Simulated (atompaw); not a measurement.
## Ac (Z = 89): PAW (atompaw) pseudisation with PBE, scalar-relativistic reference atom.

```
Element                 : Ac (Z = 89)
Generator               : atompaw 4.2.0.5
Type                    : PAW
Functional              : PBE
Relativity              : scalar-relativistic
Frozen core             : [Xe] 4f14 5d10
Valence charge          : 11
Reference configuration : 5f0 6s2 6p6 6d1 7s1.5 7p0 (charge +0.5)
Partial waves           : 6s (bound): rc 2.75 bohr; 7s (bound): rc 3.00 bohr; 6p (bound): rc 2.90 bohr; 7p (bound, empty): rc 3.00 bohr; 6d (bound): rc 3.00 bohr; 6d channel at 0.05 Ry: rc 3.00 bohr; 5f (bound, empty): rc 3.00 bohr; 5f channel at 3.6 Ry: rc 3.00 bohr
Local potential         : bessel scheme, radius 2.90 bohr
Core correction         : smooth core density matched at 2.55 bohr
Augmentation charge     : sinc compensation charge, radius 2.40 bohr; PAW radius 3.00 bohr; waves and projectors: custom rrkj gramschmidtortho
```

All-electron outer shells of the reference configuration (PBE, scalar-relativistic, ld1.x):

```
shell  level (eV)  outermost node (bohr)  outermost maximum (bohr)
   5p     -177.91                   0.43                      0.75
   5d      -82.90                   0.45                      0.86
   6s      -43.35                   0.84                      1.45
   6p      -22.87                   0.95                      1.75
   7s       -6.24                   1.90                      3.67
   6d       -4.75                   1.17                      2.62
   7p       -3.08                   2.38                      4.95
   5f       -2.65                   0.47                      1.27
```

Task: Estimate the cutoffs (Ry, on a coarse ladder) from which the occupation-weighted sum of valence levels, in a spherical-Bessel basis at the reference potential, stays within 10 and 1 mRy of its value at 400 Ry.

Result: 10 Ry and 18 Ry.

Task: What does a ghost test show?

Result: No extra level below or beside the all-electron valence levels (s, p, d, f tested).

Task: Is the overlap operator S = 1 + Σ q|β⟩⟨β| positive definite (Bessel basis up to 400 Ry)?

Result: Yes: its lowest eigenvalue is 0.12 (p channel).

Run time: the atompaw run behind this took 10 s on one thread (processor not recorded).
